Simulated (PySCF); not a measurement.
C3H3N2, charge -1, singlet, geometry from GFN2-xTB (a state made from the parent by changing its charge).

PySCF was given this input:
```python
from pyscf import gto, scf, dft

mol = gto.Mole()
mol.atom = '''
    C    -0.98064296   -0.44169372    0.33910862
    C    -0.78671266    0.71385808   -0.37846853
    N     0.54588291    0.89431659   -0.58365786
    C     1.07915436   -0.16618464    0.02403332
    N     0.22576324   -1.01314642    0.60084281
    H    -1.90558721   -0.89219903    0.67960034
    H    -1.51764997    1.41936128   -0.75583757
    H     2.15092169   -0.33123172    0.04790212
'''
mol.basis = 'cc-pvdz'
mol.charge = -1
mol.verbose = 4
mol.build()

mf = dft.RKS(mol)
mf.xc = 'pbe0'
mf.kernel()
```

What does this run give for the total energy, number of basis functions, HOMO energy, Mulliken (on the basis functions themselves) charges in atom order, HOMO-LUMO gap?


The total energy is -225.3920 Eh and the number of basis functions is 85. The HOMO energy comes out as -0.10 eV, the Mulliken (on the basis functions themselves) charges in atom order comes out as C1 -0.05, C2 -0.05, N3 -0.32, C4 0.05, N5 -0.32, H6 -0.10, H7 -0.10, H8 -0.09 and the HOMO-LUMO gap comes out as 7.75 eV. cc-pVDZ has no diffuse functions, which an anion needs: the HOMO lies too high here, and the LUMO is an unbound level whose place, and so the gap, is set by the basis.
